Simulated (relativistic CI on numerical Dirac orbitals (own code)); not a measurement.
Level scheme of Db³⁸⁺

Method of calculation: Dirac-Coulomb-Breit CI, KLI orbitals optimised for each configuration, model QED, unscaled Slater integrals (own radial code, finite nucleus).

Configurations in the expansion (outside the closed core [Kr] 4d10): 4f14.5s2.5p5, 4f14.5s.5p6, 4f14.5s2.5p4.5d, 4f14.5s2.5p4.5f, 4f14.5s.5p5.5d, 4f14.5s2.5p4.5g, 4f14.5s.5p5.5f, 4f13.5s2.5p6, 4f14.5s2.5p3.5d.5f, 4f14.5p6.5d, 4f14.5s2.5p4.6s, 4f14.5s.5p5.5g, 4f14.5s.5p4.5d2. Double excitations out of closed p, d and f shells are left out; levels of such configurations are missing from the list, as are those of other unlisted configurations, and high levels can miss mixing partners.

The lowest level is 4f14.5s2.5p5 2P°_3/2, with 100 % of that term; Hund's rules for 4f14.5s2.5p5 give 2P° with J = 3/2, in agreement.

```tsv
No.	Configuration	Term	J	E (cm⁻¹)	%	Lifetime (s)	jj configuration (%)
1	4f14.5s2.5p5	2P°	3/2	0	100		5p3/2^3 (100)
2	5p4(3P).5d	4D	3/2	1119623	34	1.71e-10	5p3/2^2 5d3/2 (99)
3	5p4(3P).5d	4D	5/2	1139677	37	1.13e-10	5p3/2^2 5d3/2 (96)
4	5p4(3P).5d	4P	1/2	1141870	49	1.64e-11	5p3/2^2 5d3/2 (98)
5	5p4(3P).5d	2F	7/2	1152169	36	7.62e-03	5p3/2^2 5d3/2 (99)
6	5p4(1S).5d	2D	3/2	1210877	66	2.08e-10	5p3/2^2 5d3/2 (98)
7	4f14.5s2.5p5	2P°	1/2	1347754	100	1.78e-08	5p1/2 5p3/2^4 (100)
8	5p4(1D).5d	2F	7/2	1356412	49	7.67e-06	5p3/2^2 5d5/2 (99)
9	5p4(3P).5d	4F	9/2	1363862	68	9.42e-06	5p3/2^2 5d5/2 (100)
10	5p4(3P).5d	2P	1/2	1389875	57	3.99e-12	5p3/2^2 5d5/2 (97)
11	5p4(1S).5d	2D	5/2	1448691	54	1.99e-10	5p3/2^2 5d5/2 (99)
12	5p4(3P).5d	2P	3/2	1489591	41	9.64e-13	5p3/2^2 5d5/2 (97)
13	5p4(3P).5d	2D	5/2	1516710	59	6.83e-13	5p3/2^2 5d5/2 (95)
14	4f14.5s.5p6	2S	1/2	2151946	89	5.14e-13	5s (89)
15	5p4(3P).5d	4D	1/2	2436055	81	2.37e-11	5p1/2 5p3/2^3 5d3/2 (98)
16	5p4(3P).5d	4F	3/2	2467779	33	8.86e-11	5p1/2 5p3/2^3 5d3/2 (97)
17	5p4(3P).5d	4F	5/2	2490445	49	9.69e-12	5p1/2 5p3/2^3 5d3/2 (99)
18	5p4(1D).5d	2G	7/2	2498513	59	3.14e-08	5p1/2 5p3/2^3 5d3/2 (99)
19	5p4(3P).5d	2D	5/2	2597843	47	2.03e-13	5p1/2 5p3/2^3 5d3/2 (98)
20	5p4(1D).5d	2S	1/2	2600138	35	1.50e-13	5p1/2 5p3/2^3 5d3/2 (91)
21	5p4(1D).5d	2P	3/2	2601227	43	2.11e-13	5p1/2 5p3/2^3 5d3/2 (96)
22	5p4(3P).5d	4D	7/2	2686858	45	2.08e-08	5p1/2 5p3/2^3 5d5/2 (99)
23	5p4(3P).5d	2P	3/2	2710310	50	4.44e-11	5p1/2 5p3/2^3 5d5/2 (99)
24	5p4(3P).5d	2F	5/2	2722521	47	1.40e-08	5p1/2 5p3/2^3 5d5/2 (99)
25	5p4(1D).5d	2G	9/2	2725486	67	3.13e-08	5p1/2 5p3/2^3 5d5/2 (99)
26	5p4(1D).5d	2D	5/2	2741810	52	1.02e-10	5p1/2 5p3/2^3 5d5/2 (99)
27	5p4(1D).5d	2F	7/2	2766540	74	2.87e-08	5p1/2 5p3/2^3 5d5/2 (99)
28	5p4(1D).5f	2F°	5/2	2852898	40	1.16e-12	5p3/2^2 5f5/2 (97)
29	5p4(1D).5f	2D°	3/2	2863564	40	1.13e-12	5p3/2^2 5f5/2 (94)
30	5p4(3P).5f	4F°	7/2	2874130	43	1.01e-12	5p3/2^2 5f5/2 (83)
```

Energies count from the lowest computed level; ° marks odd parity; lifetimes are radiative, by E1, M1, E2, M2, E3 decay to levels of this space only. Percentages are summed over parent terms; the parents shown are those of the largest component, closed shells are left out there. Filled j subshells are mostly left out of the jj labels.

The mean weight of the leading LS term, summed over parents, in these 30 levels is 55 %, and that of the leading jj configuration (from the same eigenvectors) 97 %, so jj coupling describes them better and the LS labels are nominal.

At this charge energies of transitions that change n are usually good to better than 1 %, and those within a shell (Δn = 0) to a few per cent.

LS names give the leading component of a level, which can be under half, so a name can repeat, a term be missing and a line seem to break the LS rules.

Run time: the calculation behind this took 1.2 s of wall time on one thread of Arm Neoverse V1. The host was shared with other jobs.
